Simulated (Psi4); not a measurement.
The Psi4 input:
```
memory 2 GB

molecule {
0 2
C    -0.08073437    0.51425383    0.00202403
C     0.04477701   -0.19753283    1.29093157
C     0.04445320   -0.18802225   -1.29225504
H    -0.46360008    1.52072873    0.00525132
H     0.40419944    0.47041680    2.07407067
H     0.43018374    0.47888266   -2.06403124
H    -0.92265236   -0.59238384    1.63168364
H     0.72527311   -1.04407116    1.20462375
H     0.70335913   -1.05117986   -1.20587517
H    -0.92773804   -0.55458579   -1.64992641
}

set {
  basis def2-sv(p)
  reference uhf
  stability_analysis check
  scf_type pk
}

energy('scf')
print_variables()
```

Problem. What does this run give for the total energy, <S^2>, dipole moment, number of basis functions, nuclear repulsion energy?

Solution. 
| Item | Value |
|---|---|
| total energy | -117.532864 Ha |
| <S^2> | 0.764 |
| dipole moment | 0.16 D |
| number of basis functions | 56 |
| nuclear repulsion energy | 75.9060 Eh |

These values belong to the state on which the SCF converged, which isn't shown to be the lowest.
